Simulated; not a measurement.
Kinetic energies: the exact non-interacting value of the Kohn-Sham orbitals and orbital-free approximations, in hartree. Species: Rn [Rn]; As [Ar] 3d10 4s2 4p3. Method: non-relativistic Kohn-Sham, exchange-only PBE, spin-polarised, spherical densities, point nucleus; computed with a radial shooting solver on a logarithmic mesh with Libxc functionals. Every spin shell is full or empty, so the densities are truly spherical. Functionals are evaluated on that one density, not self-consistently.

functional           Rn       As
exact           21865.3  2233.97
Thomas-Fermi      20882   2097.9
von Weizsacker   7553.0   1066.9
TF + vW           28436   3164.8
TF + vW/9         21722   2216.5
LC94              21874   2233.5
APBEK             21879   2235.4
revAPBEK          21907   2240.4
Perdew 92         21723   2216.7
Thakkar           21694   2222.7
Pearson           21690   2208.0
PG1               24504   2631.8
DePristo-Kress    21825   2231.3
Ernzerhof         21766   2224.5

Of two timed runs behind this, the shorter took 0.34 s of wall time and the longer 0.59 s, on one thread (processor not recorded).
